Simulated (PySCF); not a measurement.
A geometry optimisation, step by step.

Compound: Ru(CNMe)2(CO)3, C7H6N2O3Ru (singlet state).
Bonds: Ru1–C2, Ru1–C8, Ru1–C14, Ru1–C16, Ru1–C18, C2–N3, N3–C4, C8–N9, N9–C10, C14–O15, C16–O17, C18–O19. Hydrogens: H5, H6, H7 on C4; H11, H12, H13 on C10.

Computed by this run: PBE0-D3(BJ)/def2-SVP geometry optimisation, gas phase, def2 core potentials past Kr (PySCF); density fitting, grid level 1; the optimiser is geomeTRIC in internal coordinates, started from a GFN2-xTB structure with every atom displaced at random (about 0.03 Å). The frame can shift and turn from step to step; on so coarse a grid that alone can change the energy by a few meV, and forces under 0.02 eV/Å are noise.

Step 0: E = -19029.2898 eV, largest atomic force 11.462 eV/Å
```
atom  x, y, z in Å  |  force x, y, z in eV/Å
Ru1     0.062   -0.086    0.013   -3.433   3.181  -0.265
C2     -0.024   -0.028    1.922    0.387  -0.624  -1.082
N3     -0.068   -0.021    3.072    0.905   0.245   2.869
C4      0.089    0.006    4.481   -4.910  -0.985  -0.920
H5     -1.049   -0.015    4.823    2.208   0.062   0.036
H6      0.494    0.907    4.843    1.032   1.425   0.455
H7      0.529   -0.896    4.867    0.674  -0.550   0.161
C8      0.056    0.015   -1.943    0.494  -0.735   9.752
N9      0.008    0.018   -3.040   -0.210   0.267 -11.457
C10     0.005    0.005   -4.461   -0.643   0.491   0.306
H11    -1.039    0.103   -4.829    0.260  -0.308   0.162
H12     0.458   -0.918   -4.844   -0.001  -0.030   0.033
H13     0.524    0.884   -4.880    0.225  -0.156   0.275
C14     1.861    0.012    0.035    5.711  -0.708  -0.070
O15     3.050   -0.016    0.026   -3.056   0.320   0.069
C16    -0.963    1.684    0.024    0.468  -1.065  -0.196
O17    -1.535    2.671   -0.003   -0.010   0.169   0.059
C18    -0.982   -1.647    0.002   -1.115  -3.303  -0.316
O19    -1.539   -2.685   -0.025    1.014   2.303   0.130
```

Step 1: E = -19030.3690 eV, largest atomic force 1.810 eV/Å
```
atom  x, y, z in Å  |  force x, y, z in eV/Å
Ru1     0.016   -0.019    0.020   -0.728   0.939  -0.357
C2      0.004   -0.034    2.005   -0.227   0.040  -0.271
N3     -0.042   -0.037    3.175    0.266   0.041   0.144
C4      0.047   -0.024    4.581   -1.050  -0.131  -0.193
H5     -0.973   -0.045    5.017    0.188   0.036  -0.166
H6      0.513    0.904    4.929    0.359  -0.064   0.071
H7      0.540   -0.937    4.936    0.373   0.117   0.087
C8      0.038    0.005   -1.988    0.014  -0.251   1.793
N9      0.002    0.012   -3.145    0.072   0.030  -1.260
C10    -0.004    0.014   -4.549   -0.195   0.264   0.094
H11    -1.038    0.098   -4.916   -0.002  -0.141  -0.015
H12     0.454   -0.907   -4.931    0.026  -0.018  -0.080
H13     0.539    0.895   -4.923    0.140  -0.073  -0.022
C14     1.913    0.018    0.073    1.228  -0.244  -0.068
O15     3.074   -0.003    0.091   -0.999   0.108   0.011
C16    -0.995    1.678   -0.092    0.612  -0.915   0.321
O17    -1.566    2.664   -0.180   -0.249   0.382  -0.082
C18    -1.014   -1.637    0.000   -0.015  -0.744  -0.021
O19    -1.570   -2.651   -0.019    0.188   0.624   0.013
```

Step 2: E = -19030.4629 eV, largest atomic force 0.338 eV/Å
```
atom  x, y, z in Å  |  force x, y, z in eV/Å
Ru1     0.019   -0.023    0.012   -0.219   0.118  -0.070
C2     -0.008   -0.018    1.982   -0.071  -0.050   0.226
N3     -0.056   -0.013    3.153    0.124   0.015  -0.187
C4      0.000    0.004    4.554   -0.008   0.001  -0.092
H5     -1.010   -0.011    4.976   -0.234   0.014   0.046
H6      0.497    0.925    4.899    0.091  -0.140   0.039
H7      0.526   -0.891    4.921    0.121   0.121   0.037
C8      0.036   -0.017   -1.964   -0.080  -0.003  -0.105
N9      0.006    0.001   -3.134    0.078  -0.021   0.140
C10    -0.003    0.026   -4.537   -0.047   0.085   0.057
H11    -1.036    0.098   -4.907   -0.018  -0.041  -0.010
H12     0.457   -0.890   -4.936    0.017  -0.007  -0.037
H13     0.553    0.902   -4.902    0.046  -0.031  -0.019
C14     1.934   -0.007    0.026   -0.041  -0.153   0.007
O15     3.083   -0.019    0.028    0.178   0.069   0.006
C16    -0.965    1.624   -0.008    0.170  -0.082  -0.059
O17    -1.544    2.613   -0.053   -0.201   0.272   0.020
C18    -0.991   -1.656   -0.005    0.271  -0.104   0.003
O19    -1.558   -2.655   -0.020   -0.176  -0.062  -0.002
```

Step 3: E = -19030.4772 eV, largest atomic force 0.284 eV/Å
```
atom  x, y, z in Å  |  force x, y, z in eV/Å
Ru1    -0.003   -0.010    0.009   -0.059  -0.021   0.019
C2     -0.015   -0.014    1.981   -0.122   0.023   0.097
N3     -0.047   -0.014    3.151    0.123  -0.001  -0.036
C4      0.010   -0.005    4.552   -0.105   0.000   0.014
H5     -1.007   -0.021    4.975    0.038   0.004  -0.018
H6      0.521    0.903    4.906    0.012  -0.037   0.005
H7      0.552   -0.891    4.917    0.018   0.030   0.004
C8      0.019   -0.015   -1.961   -0.073   0.048  -0.270
N9      0.006   -0.002   -3.133    0.067  -0.027   0.187
C10     0.013    0.018   -4.536   -0.028   0.017   0.019
H11    -1.017    0.084   -4.919   -0.001  -0.008   0.000
H12     0.477   -0.898   -4.930    0.007   0.002   0.001
H13     0.577    0.889   -4.902    0.012  -0.011   0.002
C14     1.919   -0.003    0.033   -0.108  -0.037  -0.027
O15     3.068   -0.003    0.042    0.108   0.017   0.010
C16    -0.984    1.645   -0.020    0.048   0.028  -0.030
O17    -1.568    2.635   -0.064   -0.010  -0.012   0.020
C18    -1.000   -1.658   -0.003    0.150   0.038   0.002
O19    -1.583   -2.648   -0.015   -0.079  -0.054   0.000
```

Step 4: E = -19030.4807 eV, largest atomic force 0.126 eV/Å
```
atom  x, y, z in Å  |  force x, y, z in eV/Å
Ru1    -0.017   -0.007    0.008   -0.004  -0.026   0.015
C2     -0.028   -0.008    1.984   -0.070   0.005  -0.023
N3     -0.045   -0.010    3.154    0.090   0.003   0.009
C4      0.011   -0.006    4.555   -0.022   0.004   0.010
H5     -1.005   -0.022    4.978    0.014  -0.005   0.001
H6      0.527    0.897    4.914   -0.011   0.018  -0.007
H7      0.560   -0.888    4.919   -0.016  -0.017  -0.009
C8      0.006   -0.011   -1.965   -0.047   0.035  -0.111
N9      0.006   -0.003   -3.136    0.040  -0.015   0.110
C10     0.025    0.012   -4.538   -0.013  -0.009  -0.014
H11    -1.000    0.073   -4.932    0.005   0.004   0.002
H12     0.494   -0.906   -4.924    0.002   0.003   0.008
H13     0.596    0.879   -4.903   -0.001  -0.001   0.003
C14     1.907   -0.001    0.023   -0.003  -0.003   0.007
O15     3.057    0.006    0.030   -0.018  -0.001   0.000
C16    -0.989    1.653   -0.014   -0.007   0.040  -0.026
O17    -1.572    2.644   -0.048    0.029  -0.043   0.017
C18    -1.002   -1.661   -0.004    0.038   0.015   0.010
O19    -1.593   -2.647   -0.016   -0.006  -0.008  -0.002
```

Step 5: E = -19030.4818 eV, largest atomic force 0.055 eV/Å
```
atom  x, y, z in Å  |  force x, y, z in eV/Å
Ru1    -0.028   -0.004    0.007    0.021  -0.009   0.026
C2     -0.036   -0.005    1.982   -0.045   0.001  -0.032
N3     -0.042   -0.008    3.152    0.053   0.005   0.013
C4      0.013   -0.007    4.553    0.015   0.005   0.007
H5     -1.002   -0.024    4.977    0.000  -0.005   0.002
H6      0.530    0.895    4.914   -0.015   0.018  -0.004
H7      0.563   -0.889    4.914   -0.021  -0.018  -0.004
C8     -0.006   -0.006   -1.967   -0.017   0.007   0.010
N9      0.006   -0.003   -3.137    0.018  -0.003   0.000
C10     0.034    0.006   -4.539   -0.004  -0.010  -0.013
H11    -0.988    0.066   -4.941    0.002   0.005   0.001
H12     0.507   -0.914   -4.916    0.000   0.001   0.003
H13     0.608    0.871   -4.903   -0.002   0.002   0.000
C14     1.896    0.002    0.024    0.019   0.007  -0.007
O15     3.046    0.012    0.033   -0.029  -0.007   0.002
C16    -0.993    1.659   -0.013   -0.019   0.014  -0.015
O17    -1.573    2.652   -0.040    0.020  -0.012   0.011
C18    -1.004   -1.662   -0.003   -0.020  -0.006  -0.004
O19    -1.596   -2.648   -0.013    0.022   0.005   0.002
```

Step 6: E = -19030.4824 eV, largest atomic force 0.065 eV/Å
```
atom  x, y, z in Å  |  force x, y, z in eV/Å
Ru1    -0.031   -0.003    0.006    0.004   0.022   0.000
C2     -0.040   -0.003    1.981   -0.006  -0.011  -0.016
N3     -0.038   -0.005    3.151    0.025   0.007   0.008
C4      0.009   -0.005    4.553    0.010   0.004   0.004
H5     -1.008   -0.023    4.970   -0.003  -0.003   0.001
H6      0.524    0.897    4.917   -0.010   0.006  -0.003
H7      0.556   -0.888    4.915   -0.012  -0.007  -0.001
C8     -0.011   -0.003   -1.968    0.004  -0.012   0.064
N9      0.006   -0.003   -3.137    0.002   0.006  -0.058
C10     0.039    0.001   -4.539    0.002  -0.004  -0.002
H11    -0.983    0.060   -4.945   -0.001   0.002   0.000
H12     0.512   -0.920   -4.912   -0.002  -0.001  -0.001
H13     0.614    0.865   -4.905   -0.002   0.002  -0.001
C14     1.892    0.003    0.020    0.004   0.005   0.006
O15     3.042    0.013    0.027   -0.009  -0.007  -0.001
C16    -0.991    1.664   -0.008   -0.009  -0.011  -0.005
O17    -1.565    2.660   -0.026    0.008   0.009   0.005
C18    -1.002   -1.664   -0.003   -0.030  -0.009  -0.002
O19    -1.588   -2.653   -0.013    0.024   0.004   0.002
```

Step 7: E = -19030.4828 eV, largest atomic force 0.061 eV/Å
```
atom  x, y, z in Å  |  force x, y, z in eV/Å
Ru1    -0.031   -0.001    0.005    0.003   0.020  -0.003
C2     -0.038   -0.001    1.979    0.008  -0.010   0.009
N3     -0.032   -0.002    3.149    0.006   0.005  -0.005
C4      0.002   -0.003    4.551    0.000  -0.001   0.000
H5     -1.020   -0.022    4.958   -0.007   0.001   0.000
H6      0.511    0.900    4.921   -0.002  -0.004  -0.001
H7      0.543   -0.888    4.919    0.001   0.003   0.001
C8     -0.012   -0.001   -1.969    0.015  -0.019   0.056
N9      0.007   -0.003   -3.138   -0.007   0.008  -0.054
C10     0.039   -0.003   -4.541    0.005   0.002   0.006
H11    -0.983    0.056   -4.945   -0.001  -0.001  -0.001
H12     0.512   -0.925   -4.911   -0.003  -0.003  -0.003
H13     0.614    0.860   -4.909   -0.001   0.001  -0.001
C14     1.892    0.003    0.019   -0.009   0.002  -0.003
O15     3.042    0.011    0.027    0.007  -0.004   0.001
C16    -0.985    1.668   -0.005   -0.003  -0.014   0.000
O17    -1.552    2.668   -0.014   -0.003   0.021   0.001
C18    -0.995   -1.666   -0.002   -0.020  -0.004  -0.007
O19    -1.574   -2.660   -0.010    0.014  -0.003   0.003
```

Step 8: E = -19030.4831 eV, largest atomic force 0.022 eV/Å
```
atom  x, y, z in Å  |  force x, y, z in eV/Å
Ru1    -0.024    0.000    0.005   -0.006   0.012  -0.013
C2     -0.032    0.001    1.978    0.015  -0.004   0.016
N3     -0.027    0.001    3.148   -0.007   0.002  -0.009
C4     -0.012    0.000    4.551   -0.011  -0.005  -0.001
H5     -1.040   -0.019    4.943   -0.003   0.003  -0.002
H6      0.491    0.903    4.927    0.004  -0.006   0.002
H7      0.523   -0.886    4.926    0.008   0.007   0.002
C8     -0.009   -0.001   -1.970    0.012  -0.012   0.013
N9      0.009   -0.004   -3.139   -0.010   0.006  -0.016
C10     0.033   -0.006   -4.542    0.006   0.004   0.007
H11    -0.990    0.053   -4.941   -0.001  -0.002  -0.001
H12     0.505   -0.928   -4.913   -0.004  -0.003  -0.002
H13     0.607    0.856   -4.914   -0.001   0.001   0.000
C14     1.898    0.003    0.015   -0.015  -0.002   0.004
O15     3.048    0.006    0.022    0.013  -0.001  -0.001
C16    -0.974    1.673   -0.001    0.005  -0.006   0.005
O17    -1.534    2.677   -0.003   -0.005   0.011  -0.003
C18    -0.983   -1.668   -0.002   -0.001   0.002  -0.003
O19    -1.552   -2.668   -0.008    0.002  -0.006   0.001
```

Task: Summarise the path.

Result: The energy falls by 27.52 kcal/mol from step 0 to step 8; nine tenths of that is first reached at step 1. It falls at every step. The largest force goes from 11.462 to 0.022 eV/Å. Among the bonds Ru1–C16 changes most (a near tie, within 0.001 Å, with another), from 2.044 to 1.924 Å; the atoms move by 0.079 Å rms after alignment.

What follows is the cost of the whole optimisation. Time: 6.6 min; peak memory 1.5 GiB. Hardware: one thread of an Arm Neoverse V1, no GPU, shared host.
